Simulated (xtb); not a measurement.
C$_{6}$H$_{11}$N$_{2}$, doublet, from a rough starting geometry; GFN2-xTB (xtb 6.7.1).

Here is a job for xtb.
```
$ xtb mol.xyz --gfn 2 --uhf 1 --opt vtight --json

# file mol.xyz
19

C     -0.74532234    -0.00499475     1.57965670
C     -0.55438397     0.13100948    -0.00640292
C     -1.10316652    -1.08724726    -0.65838069
C     -1.36758506     1.37235277    -0.50094667
N      0.75416616     0.31322875    -0.35594480
C      1.67302746    -0.36770655    -0.03370787
C      3.18026348    -0.05305037    -0.50071354
N      3.51597865     1.03772742    -1.05104963
H     -1.82711827    -0.07852261     1.80385195
H     -0.28399692    -0.85839370     1.93137400
H     -0.34804577     0.92734963     2.04514645
H     -2.21052673    -1.24475823    -0.55545803
H     -0.62519110    -2.04092217    -0.31073267
H     -1.00716159    -1.07595563    -1.73889956
H     -0.96365969     2.32773387    -0.02125271
H     -2.37987351     1.34909336    -0.29337807
H     -1.19251257     1.48789482    -1.61234889
H      1.65022372    -1.36332916     0.53794309
H      3.84438087    -0.80968929    -0.26763975
```

Problem. Write the output that xtb gives for this input, abridged.

Solution. 
```
   ID    Z sym.   atoms
    1    6 C      1-4, 6, 7
    2    7 N      5, 8
    3    1 H      9-19

           -------------------------------------------------
          |                Calculation Setup                |
           -------------------------------------------------

           -------------------------------------------------
          |                 G F N 2 - x T B                 |
           -------------------------------------------------

          ...................................................
          :                      SETUP                      :
          :.................................................:
          :  # basis functions                  43          :
          :  # atomic orbitals                  43          :
          :  # shells                           27          :
          :  # electrons                        45          :
          :  max. iterations                   250          :
          :  Hamiltonian                  GFN2-xTB          :
          :  restarted?                      false          :
          :  GBSA solvation                  false          :
          :  PC potential                    false          :
          :  electronic temp.          300.0000000     K    :
          :  accuracy                    1.0000000          :
          :  -> integral cutoff          0.2500000E+02      :
          :  -> integral neglect         0.1000000E-07      :
          :  -> SCF convergence          0.1000000E-05 Eh   :
          :  -> wf. convergence          0.1000000E-03 e    :
          :  Broyden damping             0.4000000          :
          :  net charge                          0          :
          :  unpaired electrons                  1          :
          ...................................................

 iter      E             dE          RMSdq      gap      omega  full diag
   1    -24.4564959 -0.244565E+02  0.361E+00    1.95       0.0  T
   2    -24.4805167 -0.240208E-01  0.253E+00    2.23       1.0  T
   3    -24.4897959 -0.927919E-02  0.156E+00    1.73       1.0  T
   4    -24.4993332 -0.953725E-02  0.686E-01    2.04       1.0  T
   5    -24.5062749 -0.694168E-02  0.370E-01    1.85       1.0  T
   6    -24.5079508 -0.167593E-02  0.922E-02    1.91       1.0  T
   7    -24.5080471 -0.962775E-04  0.407E-02    1.93       1.0  T
   8    -24.5080502 -0.316500E-05  0.184E-02    1.93       1.2  T
[...]
 * total energy  :   -24.1794600 Eh     change       -0.9401953E-06 Eh
 * total energy  :   -24.1794618 Eh     change       -0.1826611E-05 Eh
 * total energy  :   -24.1794623 Eh     change       -0.5412342E-06 Eh
 * total energy  :   -24.1794627 Eh     change       -0.3582526E-06 Eh
 * total energy  :   -24.1794630 Eh     change       -0.3236438E-06 Eh
 * total energy  :   -24.1794633 Eh     change       -0.3230822E-06 Eh
 * total energy  :   -24.1794636 Eh     change       -0.2413820E-06 Eh
 * total energy  :   -24.1794638 Eh     change       -0.1761048E-06 Eh
 * total energy  :   -24.1794639 Eh     change       -0.1356303E-06 Eh
 * total energy  :   -24.1794640 Eh     change       -0.1153212E-06 Eh
 * total energy  :   -24.1794641 Eh     change       -0.1024029E-06 Eh
 * total energy  :   -24.1794642 Eh     change       -0.6602485E-07 Eh
   *** GEOMETRY OPTIMIZATION CONVERGED AFTER 80 ITERATIONS ***
         :: total energy             -24.179464173805 Eh    ::
[...]
     #   Z sym  total        # sym  WBO       # sym  WBO       # sym  WBO
 ---------------------------------------------------------------------------
     1   6 C    3.996 --     2 C    0.988    10 H    0.985    11 H    0.984
                             9 H    0.984
     2   6 C    3.976 --     5 N    0.992     1 C    0.988     3 C    0.973
                             4 C    0.972
     3   6 C    3.988 --    13 H    0.986    14 H    0.985    12 H    0.982
                             2 C    0.973
     4   6 C    3.988 --    15 H    0.986    17 H    0.985    16 H    0.982
                             2 C    0.972
     5   7 N    3.160 --     6 C    1.908     2 C    0.992     8 N    0.147
     6   6 C    3.963 --     5 N    1.908     7 C    0.953    18 H    0.930
     7   6 C    3.976 --     8 N    2.127     6 C    0.953    19 H    0.865
     8   7 N    2.485 --     7 C    2.127     5 N    0.147
     9   1 H    0.997 --     1 C    0.984
    10   1 H    0.999 --     1 C    0.985
    11   1 H    0.999 --     1 C    0.984
    12   1 H    0.996 --     3 C    0.982
    13   1 H    0.998 --     3 C    0.986
    14   1 H    0.997 --     3 C    0.985
    15   1 H    0.998 --     4 C    0.986
    16   1 H    0.996 --     4 C    0.982
    17   1 H    0.997 --     4 C    0.985
    18   1 H    0.998 --     6 C    0.930
    19   1 H    0.981 --     7 C    0.865
 ---------------------------------------------------------------------------

Topologies differ in total number of bonds
Writing topology from bond orders to xtbtopo.mol

molecular dipole:
                 x           y           z       tot (Debye)
 q only:       -1.345       0.006      -0.143
   full:       -1.666      -0.000       0.012       4.234
molecular quadrupole (traceless):
                xx          xy          yy          xz          yz          zz
 q only:      -10.126       0.051       4.423      -1.387      -0.045       5.703
  q+dip:      -15.152       0.080       5.906      -2.293      -0.122       9.247
   full:      -16.088       0.103       7.712      -2.940      -0.024       8.376

optimized geometry written to: xtbopt.xyz

           -------------------------------------------------
          | TOTAL ENERGY              -24.179464173805 Eh   |
          | GRADIENT NORM               0.000026302428 Eh/α |
          | HOMO-LUMO GAP               1.851792465380 eV   |
           -------------------------------------------------

normal termination of xtb
```
